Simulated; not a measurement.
`N[SiH](N)[GeH3]` + `C=C(N)S` → `N[SiH](N)N` + `C=[C](S)[GeH3]`  (formal exchange of groups at the Si–Ge bond)

Gas-phase electronic energies from the program, PBE0-D4/def2-TZVP geometries. CCSD(T)/CBS is the MP2 limit (def2-TZVPP, def2-QZVPP) plus CCSD(T) − MP2 in def2-TZVPP, frozen cores. DFT in def2-TZVPP. For Ge outer-core shells are correlated without core-valence functions, which leaves a few kJ/mol of doubt a bond. Scalar relativity is left out up to krypton. Each species was taken in one conformer, which may not be the lowest.

```
 level  ΔE (eV)
PBE-D4    -0.70
  PBE0    -0.77
```

Question: What does CCSD(T)/CBS give? (Estimate.)

Answer: the program gave: -1.04 eV. The listed levels differ from it by 0.34, 0.27 eV.

Largest T1 diagnostic among the species: 0.012.

From PBE to PBE0 (25 % exact exchange), in def2-TZVPP and without D4, ΔE moves by −0.08 eV.

CCSD(T)/CBS has its own doubt, a few kJ/mol and more with outer-core shells, so smaller differences from it don't rank the levels.

Wall times of runs on species here (9 to 12 atoms): PBE-D4/def2-TZVPP single point (4 runs), 2 to 2.8 s each; PBE0-D4/def2-TZVP vibrational analysis (2 runs), 89 s to 2 min each. They ran on 2 to 4 threads of Arm Neoverse V1 or Arm Neoverse V2. The hosts were shared with other jobs. The program was a development build.
